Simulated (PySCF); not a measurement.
Isomers of C3H5ClO2S, mass 139.970 u with the commonest isotopes. Level of theory: B3LYP/def2-SVPD in PySCF (dipole) on a GFN2-xTB geometry, gas phase. One conformer each, none proved a minimum here; rigid rotors.

**Question.** Order these by rotational constant C, smallest first.
A. `[O:1]=[S:2](=[O:3])([Cl:4])[CH:5]1[CH2:6][CH2:7]1` with O1–S2–C5–C6 113°
B. `[CH2:1]=[C:2]([CH3:3])[S:4](=[O:5])(=[O:6])[Cl:7]` with C1–C2–S4–O5 -4°
C. `[CH2:1]=[CH:2][CH2:3][S:4](=[O:5])(=[O:6])[Cl:7]` with C1–C2–C3–S4 -102°, C2–C3–S4–O5 -45°
D. `[CH3:1]/[CH:2]=[CH:3]/[S:4](=[O:5])(=[O:6])[Cl:7]` with C2–C3–S4–O5 -148°

**Answer.** D (1056 MHz), C (1297 MHz), A (1359 MHz), B (1507 MHz).

**Question.** Order these by out-of-plane moment Σ m c² = (Ia + Ib − Ic)/2, largest first.
A. `[CH2:1]=[CH:2][CH2:3][S:4](=[O:5])(=[O:6])[Cl:7]` with C1–C2–C3–S4 -102°, C2–C3–S4–O5 -45°
B. `[CH3:1]/[CH:2]=[CH:3]/[S:4](=[O:5])(=[O:6])[Cl:7]` with C2–C3–S4–O5 -148°
C. `[CH2:1]=[C:2]([CH3:3])[S:4](=[O:5])(=[O:6])[Cl:7]` with C1–C2–S4–O5 -4°
D. `[O:1]=[S:2](=[O:3])([Cl:4])[CH:5]1[CH2:6][CH2:7]1` with O1–S2–C5–C6 113°

**Answer.** C (88.20 u·Å²), B (55.26 u·Å²), A (54.91 u·Å²), D (53.95 u·Å²).

**Question.** Order these by radius of gyration √(Σ m r²/M), smallest first.
A. `[CH3:1]/[CH:2]=[CH:3]/[S:4](=[O:5])(=[O:6])[Cl:7]` with C2–C3–S4–O5 -148°
B. `[CH2:1]=[C:2]([CH3:3])[S:4](=[O:5])(=[O:6])[Cl:7]` with C1–C2–S4–O5 -4°
C. `[CH2:1]=[CH:2][CH2:3][S:4](=[O:5])(=[O:6])[Cl:7]` with C1–C2–C3–S4 -102°, C2–C3–S4–O5 -45°

**Answer.** B (1.740 Å), C (1.782 Å), A (1.953 Å).

```json
{"SMILES": "C=C(C)S(=O)(=O)Cl", "point group": "C1", "Ia (u·Å²)": "213.00", "Ib (u·Å²)": "298.78", "Ic (u·Å²)": "335.38", "κ": "-0.57", "μa (D)": "3.67", "μb (D)": "2.29", "μc (D)": "1.33"}
{"SMILES": "O=S(=O)(Cl)C1CC1", "point group": "C1", "Ia (u·Å²)": "175.83", "Ib (u·Å²)": "304.01", "Ic (u·Å²)": "371.93", "κ": "-0.60", "μa (D)": "3.50", "μb (D)": "2.55", "μc (D)": "1.36"}
{"SMILES": "C=CCS(=O)(=O)Cl", "point group": "C1", "Ia (u·Å²)": "194.34", "Ib (u·Å²)": "305.05", "Ic (u·Å²)": "389.56", "κ": "-0.45", "μa (D)": "3.98", "μb (D)": "0.25", "μc (D)": "1.57"}
{"SMILES": "C/C=C/S(=O)(=O)Cl", "point group": "C1", "Ia (u·Å²)": "171.46", "Ib (u·Å²)": "417.81", "Ic (u·Å²)": "478.75", "κ": "-0.84", "μa (D)": "4.82", "μb (D)": "1.95", "μc (D)": "0.81"}
```

Timing: 4 timed runs behind this (TDDFT B3LYP/def2-SVPD; inputs of 12 atoms) took 28 to 71 s of wall time each, on one thread of Arm Neoverse V1 or Intel Xeon Platinum 8375C (where recorded). Some hosts were shared, so the times are rough.
